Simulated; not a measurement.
The gradient vanishes at this geometry of C2H8OSi (drawn as CO[SiH2]C) (point group Cs).

```xyz
12

C      0.4827     1.1755    -1.7317
O     -0.0428     0.0969    -0.9654
Si     0.0994     0.0521     0.6930
C     -0.7218    -1.5201     1.2757
H      0.2659     0.9787    -2.7911
H      1.5766     1.2662    -1.6094
H      0.0177     2.1374    -1.4521
H      1.5506     0.0865     1.0836
H     -0.5537     1.2644     1.2958
H     -0.2344    -2.4022     0.8371
H     -0.6563    -1.6005     2.3710
H     -1.7839    -1.5349     0.9934
```
Charge 0, spin multiplicity 1.

### Question
Minimum or saddle, according to PBE/def2-TZVP, restricted as run?

### Answer
Minimum. Vibrational wavenumbers (cm⁻¹): 79, 100, 146, 155, 273, 489, 651, 696, 745, 759, 848, 902, 947, 1086, 1137, 1165, 1235, 1402, 1408, 1429, 1447, 1447, 2117, 2122, 2922, 2976, 2978, 3029, 3057, 3065.
